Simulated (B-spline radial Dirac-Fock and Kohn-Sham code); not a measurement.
## Photoelectron lines of Pa at 145 eV

System: atomic protactinium, configuration 1s2 2s2 2p6 3s2 3p6 3d10 4s2 4p6 4d10 4f14 5s2 5p6 5d10 5f3 6s2 6p6 7s2 (an excited configuration).

Calculated with a radial finite-basis atomic code, using independent-particle photoionisation in a Dirac-Hartree-Slater potential with a Latter tail, all multipoles, thresholds from Dirac-Fock ΔSCF. The asymmetry parameter β is from the dipole term alone. Kinetic energies are from the vacuum level. Open shells are spread statistically over j, without multiplet splitting.

The last column is dσ/dΩ = σ/(4π) · [1 + β P₂(cos θ)] at θ = 90° from the polarisation vector of linearly polarised light.

```csv
subshell,electrons,binding (eV),kinetic (eV),σ (kb),β,dσ/dΩ (kb/sr)
5d3/2,4,101.4,43.65,1260,1.26,37.2
5d5/2,6,93.99,51.01,1350,1.75,13.7
5f5/2,1.29,2.04,143.0,92.0,1.17,3.04
5f7/2,1.71,1.50,143.5,101,1.27,2.91
6s,2,50.10,94.90,42.5,0.28,2.91
6p1/2,2,29.99,115.0,82.4,0.90,3.60
6p3/2,4,21.94,123.1,112,-0.26,10.1
7s,2,4.74,140.3,4.84,0.73,0.244
```

Branching ratios of the spin-orbit partners (statistical value in brackets): 5d 1.08 (1.50), 5f 1.09 (1.33), 6p 1.36 (2.00).

At such low photon energies correlation between channels can change these cross sections by tens of per cent.
